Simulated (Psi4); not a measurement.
HO4S, charge -1, singlet, geometry from GFN2-xTB (a gas-phase anion, which may not be bound at this level). Base run: PBE0/STO-3G run with Psi4.

Input for Psi4:
```
memory 2 GB

molecule mol {
-1 1
O     1.389920   -0.281761   -0.581483
S    -0.134456    0.024009    0.020263
O     0.121200   -0.014390    1.458586
O    -0.970632   -1.053488   -0.469618
O    -0.493940    1.335434   -0.483789
H     1.778901   -0.270498    0.286219
}

set {
  basis sto-3g
  reference rks
}

energy('pbe0')
print_variables()
```

Each row names what was changed in the base input; rows with multiplicity above 1 also use the unrestricted reference (uks).

```
change                         ΔE vs base (kcal/mol)       <S^2>  SCF cycles
-----------------------------  ---------------------  ----------  ----------
base                                           0.000       0.000           8
charge = 0; multiplicity = 4              (withheld)  (withheld)          40
charge = 0; multiplicity = 2                  -26.52       0.757          14
charge = -1; multiplicity = 5                  357.9       6.008          35
charge = 1; multiplicity = 1                   196.7       0.000          23
charge = -1; multiplicity = 3                  168.2       2.006          23
charge = -2; multiplicity = 2             (withheld)  (withheld)           9
reference = unrestricted                       0.000       0.000           8
```

### Question
Complete the blanks.

### Answer

- charge = 0; multiplicity = 4, ΔE vs base (kcal/mol): 136.2
- charge = 0; multiplicity = 4, <S^2>: 3.760
- charge = -2; multiplicity = 2, ΔE vs base (kcal/mol): 401.4
- charge = -2; multiplicity = 2, <S^2>: 0.751

Open shells are given as the SCF converged; they aren't shown to be the lowest states, and a large step between rows can be another state.

All states are at the same geometry, so the differences are vertical. Another spin state of an ion may lie lower. Anions depend strongly on diffuse functions, and one that lies above the neutral species isn't bound at this level. A row whose <S^2> is well above S(S+1) is a mixture of spin states.
